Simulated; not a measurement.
The same group exchange along the group F, Cl, Br, I.

Computed with an electronic-structure code on PBE0-D4/def2-TZVP structures; ΔE is electronic, products minus reactants. CCSD(T)/CBS adds triple-zeta CCSD(T) − MP2 to the extrapolated MP2 energy (def2 sets, frozen cores). This one scheme is used for every species. Functionals use def2-TZVPP. B3LYP here is the variant with VWN-RPA as its local correlation; programs differ in this. def2 core potentials past Kr. For Br, I outer-core shells are correlated without core-valence functions, which leaves a few kJ/mol of doubt a bond. Scalar relativity is left out up to krypton.

```csv
reaction,CCSD(T)/CBS(def2) (kJ/mol)
`CCF` + benzene → toluene + fluoromethane,7
`CCCl` + benzene → toluene + `CCl`,0
`CCBr` + benzene → toluene + `CBr`,?
`CCI` + benzene → toluene + `CI`,-4
```

Q: Fill in the missing values. (Estimate.)

A: the program gave: `CCBr` + benzene → toluene + `CBr`: -0.5 kJ/mol.

Largest T1 diagnostic: 0.010, for `c1ccccc1`.

Wall times of runs on species here: PBE0-D4/def2-TZVP vibrational analysis (9 runs), 7.5 s to 3.3 min each. They ran on 2 to 4 threads of various AMD EPYC and Arm Neoverse processors (where recorded), plus one NVIDIA H100 GPU for one of the runs. Some shared hosts and GPUs; development build.
